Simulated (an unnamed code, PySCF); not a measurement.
Energy differences in one family of gas-phase species

Each structure stands at its B3LYP-D3(BJ)/def2-TZVP stationary point, reached from a drawn start (curvature not checked).

(1), SiH2 (SMILES [SiH2]) (charge 0, multiplicity 1):
```xyz
3

Si     0.0000    -0.7086     0.0000
H      1.0912     0.3543     0.0000
H     -1.0912     0.3543     0.0000
```

(2), SiH2 (SMILES [SiH2]) (charge 0, multiplicity 3, Z-matrix in Å and degrees):
```
Si
H 1 1.4847
H 1 1.4847 2 118.46
```

(3), H2 (SMILES [H][H]) (charge 0, multiplicity 1):
| atom | x (Å) | y (Å) | z (Å) |
|---|---|---|---|
| H | 0.0000 | 0.0000 | 0.3720 |
| H | 0.0000 | 0.0000 | -0.3720 |

(4), SiH4 (SMILES [SiH4]) (charge 0, multiplicity 1):
| atom | x (Å) | y (Å) | z (Å) |
|---|---|---|---|
| Si | 0.0000 | 0.0000 | 0.0000 |
| H | -0.1691 | 1.2235 | -0.8159 |
| H | -0.7440 | 0.1479 | 1.2712 |
| H | 1.4371 | -0.2048 | 0.2903 |
| H | -0.5240 | -1.1666 | -0.7455 |

(5), C2H4 (SMILES C=C) (charge 0, multiplicity 1, Z-matrix in Å and degrees):
```
C
C 1 1.3246
H 1 1.0833 2 121.71
H 1 1.0833 3 116.57 2 180.00
H 2 1.0833 1 121.71 3 0.00
H 2 1.0833 5 116.57 1 180.00
```

(6), C2H6Si (SMILES C1C[SiH2]1) (charge 0, multiplicity 1):
```
atom    x (Å)    y (Å)    z (Å)
----  -------  -------  -------
C     -0.6264   0.7074   0.2001
C     -0.5161  -0.7508  -0.3207
Si     1.0993   0.0417   0.1161
H     -1.1013   0.8354   1.1660
H     -0.9464   1.4499  -0.5218
H     -0.7683  -0.9062  -1.3633
H     -0.9231  -1.5207   0.3245
H      1.7846  -0.3506   1.3595
H      1.9975   0.4940  -0.9603
```

| step | quantity | PBE/def2-TZVPP (kJ/mol) | r2SCAN/def2-TZVPP (kJ/mol) | B3LYP-D3(BJ)/def2-TZVPP (kJ/mol) | PBE0/def2-TZVPP (kJ/mol) | wB97M-V/def2-TZVPP (kJ/mol) | CCSD(T)/cc-pV(Q+d)Z (kJ/mol) |
|---|---|---|---|---|---|---|---|
| (1) → (2) | spin gap | 67.6 | 45.1 | 85.8 | 62.5 | 101.2 | 84.7 |
| (3) + (1) → (4) | reaction energy | -255.4 | -274.0 | -254.7 | -266.9 | -253.2 | -256.1 |
| (5) + (1) → (6) | reaction energy | -215.3 | -233.4 | -191.3 | -225.1 | -204.1 | -199.5 |

Right side less left side. No zero-point or thermal terms; singlets are restricted closed shells; open shells are unrestricted. In a spin gap the higher of the two states is an excited state.

Correlated levels freeze the cores.

Run with the unnamed code (Gaussian orbitals); PySCF for the D3/D4 terms. No computed number here is a measurement.

At CCSD(T)/cc-pV(Q+d)Z the steps run from -256.1 ((3) + (1) → (4)) to 84.7 kJ/mol ((1) → (2)); 2 of 3 are downhill as written. PBE/def2-TZVPP, r2SCAN/def2-TZVPP, B3LYP-D3(BJ)/def2-TZVPP, PBE0/def2-TZVPP, wB97M-V/def2-TZVPP give the same order. Counted from CCSD(T)/cc-pV(Q+d)Z, which is the highest level that all steps share and no exact value, the absolute differences over these 3 steps have mean and median 11.2 and 15.7 (PBE/def2-TZVPP), 30.5 and 33.9 (r2SCAN/def2-TZVPP), 3.6 and 1.4 (B3LYP-D3(BJ)/def2-TZVPP), 19.5 and 22.2 (PBE0/def2-TZVPP), 7.9 and 4.5 (wB97M-V/def2-TZVPP) kJ/mol; B3LYP-D3(BJ)/def2-TZVPP lies nearest by the mean. Among the three steps, PBE/def2-TZVPP's own largest difference is at (1) → (2), -17.2 kJ/mol; r2SCAN/def2-TZVPP and PBE0/def2-TZVPP differ by more there.

The steps were written down ahead of the runs, not picked by their results: 3 of 3 stand here.

The unnamed code is a first-principles code.
